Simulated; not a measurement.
Isoelectronic series with 32 electrons, each ion in its NIST ground configuration. All-electron calculation, scalar-relativistic Kohn-Sham, LDA (Slater exchange, Perdew-Wang correlation), spin-polarised, spherical densities, finite nucleus; open shells are filled with parallel spins first (spin-orbit coupling, left out, can overturn this in heavy ions); Fermi nuclear charge, rms radius of each element as measured or else 0.836 A^(1/3) + 0.57 fm. Program: a radial shooting solver on a logarithmic mesh with Libxc functionals. Total energies (hartree) and mean radii <r> (bohr):

ion        configuration  E (hartree)   4p up  4s down   4s up
Ge     [Ar] 3d10 4s2 4p2  -2095.90891   2.838    2.105   2.109
Rb5+   [Ar] 3d10 4s2 4p2  -2970.53121   1.461    1.329   1.329
Mo10+  [Ar] 3d10 4s2 4p2  -4013.66154   1.061    1.002   1.002
Ag15+  [Ar] 3d10 4s2 4p2  -5228.27744  0.8432   0.8104  0.8105
Te20+  [Ar] 3d10 4s2 4p2  -6618.54949  0.7026   0.6814  0.6815
La25+  [Ar] 3d10 4s2 4p2   -8189.6217  0.6029   0.5877  0.5877
Sm30+  [Ar] 3d10 4s2 4p2   -9947.5984  0.5281   0.5159  0.5160
Ho35+  [Ar] 3d10 4s2 4p2  -11899.7776  0.4696   0.4590  0.4591
Hf40+  [Ar] 3d10 4s2 4p2  -14054.7101  0.4226   0.4126  0.4127
Ir45+  [Ar] 3d10 4s2 4p2  -16422.6493  0.3838   0.3738  0.3739
Pb50+  [Ar] 3d10 4s2 4p2  -19015.6228  0.3511   0.3408  0.3409
Fr55+  [Ar] 3d10 4s2 4p2  -21847.9166  0.3233   0.3123  0.3124
U60+   [Ar] 3d10 4s2 4p2  -24937.1759  0.2993   0.2873  0.2874
Bk65+  [Ar] 3d10 4s2 4p2  -28306.0382  0.2783   0.2651  0.2652
No70+  [Ar] 3d10 4s2 4p2  -31979.5634  0.2597   0.2452  0.2453
Bh75+  [Ar] 3d10 4s2 4p2  -35991.7712  0.2432   0.2271  0.2273

Run times: 16 timed runs behind this took 0.21 to 0.25 s of wall time each (median 0.23 s), on one thread (processor not recorded).
